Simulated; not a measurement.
Reactions of CH₆N₂Si (`C=N[SiH2]N`).

Gas-phase electronic energies from the program, PBE0-D4/def2-TZVP geometries. CCSD(T)/CBS adds triple-zeta CCSD(T) − MP2 to the extrapolated MP2 energy (def2 sets, frozen cores). This one scheme is used for every species. DFT in def2-TZVPP. Elements past krypton have def2 core potentials. For Sn outer-core shells are correlated without core-valence functions, which leaves a few kJ/mol of doubt a bond. Each species was taken in one conformer, which may not be the lowest.

```json
{"reaction": "`C=N[SiH2]N` + `C#CNC` → `C=N[SiH2]NC` + `C#CN`", "MP2/CBS(def2) (kJ/mol)": "12", "ωB97M-V (kJ/mol)": "10", "CCSD(T)/CBS(def2) (kJ/mol)": "11"}
{"reaction": "`C=N[SiH2]N` + CH₃NH₂ → `CN[SiH2]N` + `C=N`", "MP2/CBS(def2) (kJ/mol)": "-14", "ωB97M-V (kJ/mol)": "-15", "CCSD(T)/CBS(def2) (kJ/mol)": "-16"}
{"reaction": "`C=N[SiH2]N` + `N=C[SiH3]` → `N=C[SiH2][SiH2]N` + `C=N`", "MP2/CBS(def2) (kJ/mol)": "48", "ωB97M-V (kJ/mol)": "44", "CCSD(T)/CBS(def2) (kJ/mol)": "40"}
{"reaction": "`C=N[SiH2]N` + `Cl[SiH2][O][SnH3]` → `N[SiH2][O][SnH3]` + `C=N[SiH2]Cl`", "MP2/CBS(def2) (kJ/mol)": "-3", "ωB97M-V (kJ/mol)": "-3", "CCSD(T)/CBS(def2) (kJ/mol)": "-3"}
{"reaction": "`C=N[SiH2]N` + `C=CS` → `C=CS[SiH2]N` + `C=N`", "MP2/CBS(def2) (kJ/mol)": "-24", "ωB97M-V (kJ/mol)": "-20", "CCSD(T)/CBS(def2) (kJ/mol)": "-23"}
{"reaction": "`C=N[SiH2]N` + `N[SiH](Cl)Cl` → `N[SiH2][Si](N)(Cl)Cl` + `C=N`", "MP2/CBS(def2) (kJ/mol)": "59", "ωB97M-V (kJ/mol)": "55", "CCSD(T)/CBS(def2) (kJ/mol)": "51"}
{"reaction": "`C=N[SiH2]N` + `O=CO` → `N[SiH2]C(=O)O` + `C=N`", "MP2/CBS(def2) (kJ/mol)": "60", "ωB97M-V (kJ/mol)": "54", "CCSD(T)/CBS(def2) (kJ/mol)": "54"}
```

Largest T1 diagnostic: 0.016, for `O=CO`.

Wall times of runs on species here (5 to 13 atoms): PBE0-D4/def2-TZVPP single point (18 runs), 0.6 to 6.5 s each on 2 to 4 threads, plus one NVIDIA H100 GPU for one of the runs; PBE0-D4/def2-TZVP vibrational analysis (11 runs), 11 s to 2.3 min each on 2 to 4 threads. They ran on various AMD EPYC, Arm Neoverse and Intel Xeon processors (where recorded). Some hosts and some GPUs were shared with other jobs. The program was a development build.
